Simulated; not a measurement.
Reactions of BrF$_{2}$In, SMILES `[F][In]([F])[Br]`.

Program: an electronic-structure code. Geometries: PBE0-D4/def2-TZVP. ΔE: electronic, gas phase. CBS: MP2 limit from def2 TZ/QZ plus the TZ coupled-cluster correction, frozen cores. This one scheme is used for every species. DFT in def2-TZVPP. B3LYP here is the variant with VWN-RPA as its local correlation; programs differ in this. Elements past krypton have def2 core potentials. For Br, In, V outer-core shells are correlated without core-valence functions, which leaves a few kJ/mol of doubt a bond. Scalar relativity is left out up to krypton. Each species was taken in one conformer, which may not be the lowest. Close contacts that the SMILES don't draw, and that count in the energies: F···In 2.52 Å in `[F][In]([F])[O]CC(F)(F)F`.

```
                                                                                                                                           reaction  CCSD(T)/CBS(def2) (kJ/mol)
                                                                           `[F][In]([F])[Br]` + `OC(F)[SiH3]` → `[OH][In]([F])[Br]` + `FC(F)[SiH3]`                          28
                                                                        `[F][In]([F])[Br]` + `FC(F)(F)COBCl` → `[F][In]([F])[O]CC(F)(F)F` + `ClBBr`                         147
                                                                                         `[F][In]([F])[Br]` + `CC(F)F` → `[F][InH][F]` + `FC(F)CBr`                           ?
                                                              `[F][In]([F])[Br]` + `CC(C)(C)[NH][InH2]` → `CC(C)(C)[NH][In]([F])[F]` + `[Br][InH2]`                         -22
                                                                                   `[F][In]([F])[Br]` + `O[Si]Br` → `[OH][In]([F])[Br]` + `F[Si]Br`                          -4
                                                `[F][In]([F])[Br]` + `[NH]=[V]([NH2])([Cl])[Cl]` → `[NH2][In]([F])[Br]` + `[NH]=[V]([F])([Cl])[Cl]`                          -4
                                                                                                `[F][In]([F])[Br]` + H₂S → `[F][In]([F])[SH]` + HBr                          33
                                                                              `[F][In]([F])[Br]` + `C[NH][ZnH]` → `C[NH][In]([F])[F]` + `[ZnH][Br]`                         -36
`[F][In]([F])[Br]` + `[OH][Al-]1([OH])[O]C(C(F)(F)F)=CC(C(F)(F)F)=[O+]1` → `FC(F)(F)C1=CC(C(F)(F)F)=[O+][In-]([F])([F])[O]1` + `[OH][Al]([OH])[Br]`                           ?
                                                                                      `[F][In]([F])[Br]` + `NCOCN` → `[NH2][In]([F])[Br]` + `NCOCF`                           ?
```

(1) Fill in the missing values. (Best estimate.)

Largest T1 diagnostic: 0.031, for `[NH]=[V]([F])([Cl])[Cl]`, so its coupled-cluster energy is less sure.

Results:

(1) The program gave: `[F][In]([F])[Br]` + `CC(F)F` → `[F][InH][F]` + `FC(F)CBr`: +177.4 kJ/mol; `[F][In]([F])[Br]` + `[OH][Al-]1([OH])[O]C(C(F)(F)F)=CC(C(F)(F)F)=[O+]1` → `FC(F)(F)C1=CC(C(F)(F)F)=[O+][In-]([F])([F])[O]1` + `[OH][Al]([OH])[Br]`: +79.0 kJ/mol; `[F][In]([F])[Br]` + `NCOCN` → `[NH2][In]([F])[Br]` + `NCOCF`: +29.3 kJ/mol.

Wall-clock times of runs on species here (2 to 19 atoms): PBE0-D4/def2-TZVPP single point (29 runs), 0.25 to 9.6 s each on 2 to 11 threads, plus one NVIDIA H100 GPU for 6 of the runs; PBE0-D4/def2-TZVP relaxation (29 runs), 0.6 to 75 s each on 2 to 11 threads, plus one NVIDIA H100 GPU for 6 of the runs; CCSD(T)/def2-TZVPP single point (27 runs), 0.3 s to 9.3 min each on 2 to 11 threads, plus one NVIDIA H100 GPU for 6 of the runs; PBE0-D4/def2-TZVP vibrational analysis (21 runs), 2.9 s to 2.8 min each on 2 to 4 threads, plus one NVIDIA H100 GPU for one of the runs. They ran on various AMD EPYC, Arm Neoverse and Intel Xeon processors (where recorded). Some hosts and some GPUs were shared, so the times are rough. The program was a development build.
